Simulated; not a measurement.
All-electron atom: Pu III in [Hg] 5f6 6p5 7s1 (not the ground configuration). Method: scalar-relativistic Kohn-Sham, PBE, spin-polarised, spherical densities, point nucleus; open shells are filled with parallel spins first (spin-orbit coupling, left out, can overturn this in heavy ions); computed with a radial shooting solver on a logarithmic mesh with Libxc functionals.

Local quantities along the radius. ELF = 1/(1 + alpha^2) is the electron localisation function; alpha = (tau - tau_W)/tau_unif compares the Pauli kinetic energy density with that of the uniform gas (summed over spins); 4 pi r^2 rho is in e/bohr; r v_xc is r times the local exchange-correlation potential of spin up (hartree bohr); s = |grad rho|/(2 (3 pi^2)^(1/3) rho^(4/3)) is the reduced gradient. tau is taken from the large components.

r (bohr),ELF,alpha,4 pi r^2 rho,r v_xc,s
0.0007305,1.000,0.01775,16.72,-0.1532,1.122
0.000998,1.000,0.02033,24.99,-0.1726,0.9511
0.001374,0.999,0.02425,37.00,-0.2001,0.8241
0.001878,0.999,0.03021,52.83,-0.2353,0.7386
0.002565,0.998,0.04003,72.79,-0.2786,0.6851
0.003504,0.997,0.05747,95.57,-0.3288,0.6605
0.004787,0.992,0.09142,117.6,-0.3829,0.6633
0.006593,0.973,0.1678,133.4,-0.4366,0.6929
0.009007,0.892,0.3476,136.2,-0.4799,0.7367
0.0123,0.630,0.7662,127.1,-0.5095,0.7426
0.01681,0.357,1.341,119.6,-0.5324,0.5909
0.02297,0.405,1.212,133.9,-0.6101,0.3410
0.03163,0.670,0.7017,170.0,-0.7702,0.2919
0.04321,0.733,0.6032,185.3,-0.8808,0.4042
0.05903,0.479,1.044,159.0,-0.8963,0.4689
0.08064,0.382,1.271,150.8,-0.9566,0.2536
0.111,0.677,0.6914,179.2,-1.198,0.2535
0.1517,0.565,0.8778,146.8,-1.219,0.4457
0.2073,0.328,1.433,111.3,-1.181,0.2372
0.2831,0.687,0.6745,130.7,-1.490,0.2280
0.3868,0.576,0.8576,87.93,-1.417,0.5076
0.5327,0.326,1.438,45.37,-1.222,0.3771
0.7278,0.643,0.7448,38.71,-1.416,0.3608
0.9942,0.479,1.042,23.07,-1.353,0.5394
1.358,0.472,1.058,12.74,-1.299,0.5493
1.856,0.504,0.9921,6.339,-1.171,0.8129
2.555,0.244,1.762,2.009,-0.8990,1.308
3.491,0.262,1.679,0.5882,-0.6985,1.758
4.769,0.552,0.9005,0.1353,-0.5030,3.427
6.516,0.532,0.9370,0.01194,-0.3738,10.58
8.901,0.081,3.373,0.0002197,-0.1199,53.53

On this mesh the ELF has minima near r = 0.020, 0.069, 0.21, 0.53, 1.2, 3.0 bohr, which separate the shells, and maxima near 0.037 (0.74), 0.13 (0.70), 0.33 (0.71), 0.73 (0.64), 1.6 (0.53), 5.6 (0.61).

Time and hardware: the calculation behind this needed 0.5 s of wall time on one thread (processor not recorded).
